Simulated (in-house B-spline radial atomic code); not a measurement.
Radial electron density of Rn⁸⁺, [Xe] 4f14 5d10. Level of theory: scalar-relativistic (X2C) LDA VWN5, spin-polarised, spherical fractional occupations, Fermi nucleus of rms radius 5.6915 fm; calculated with an all-electron radial atomic-structure program (B-spline basis).

One-electron X2C: radii and densities carry no picture-change correction, so inner-shell <1/r> comes out high (for 1s by about 2 % at Z = 33, 5 % at 54, 10 % at 75, 30 % at 118) and <r> low.

Columns: r (bohr), 4πr²n(r) (electrons per bohr), bar.

```
0.000233    4.276 #
0.000286    5.601 #
0.000351    7.295 ##
0.000431    9.462 ###
0.000529    12.21 ###
 0.00065    15.71 ####
0.000798    20.08 #####
 0.00098    25.53 #######
  0.0012    32.12 #########
 0.00148     40.4 ###########
 0.00182    50.11 #############
 0.00223    61.16 ################
 0.00274     73.7 ####################
 0.00336    86.99 #######################
 0.00413    100.5 ###########################
 0.00507    112.8 ##############################
 0.00623    122.4 #################################
 0.00765    127.7 ##################################
 0.00939    127.6 ##################################
  0.0115    122.4 #################################
  0.0142    113.9 ##############################
  0.0174    107.5 #############################
  0.0214    108.5 #############################
  0.0262    120.5 ################################
  0.0322    141.3 ######################################
  0.0396    160.4 ###########################################
  0.0486    164.7 ############################################
  0.0597    150.8 ########################################
  0.0733    132.7 ###################################
    0.09    131.5 ###################################
   0.111    148.8 ########################################
   0.136    155.4 ##########################################
   0.167    130.7 ###################################
   0.205    97.87 ##########################
   0.252    93.54 #########################
   0.309    107.2 #############################
   0.379    99.34 ###########################
   0.466    66.79 ##################
   0.572    40.47 ###########
   0.703    31.91 #########
   0.863    27.97 #######
    1.06    19.46 #####
     1.3    9.776 ###
     1.6    3.347 #
    1.96   0.7702 
    2.41   0.1019 
    2.96 0.007056 
    3.64 0.0002115
```

On this grid the curve has 4 maxima, near 0.00765, 0.0486, 0.136, 0.309 bohr.

The 5d up radial function P(r) = rR(r), positive near the nucleus:

```csv
r (bohr),P
0.00507,0.001379
0.00765,0.003972
0.0115,0.01109
0.0174,0.03015
0.0262,0.07547
0.0396,0.1696
0.0597,0.3144
0.09,0.4224
0.136,0.2662
0.205,-0.2553
0.309,-0.6078
0.466,-0.0686
0.703,0.8875
1.06,1.082
1.6,0.5315
2.41,0.09923
3.64,0.004591
```

Timing: a run of the calculation behind this took 0.32 s of wall time on one thread (processor not recorded).
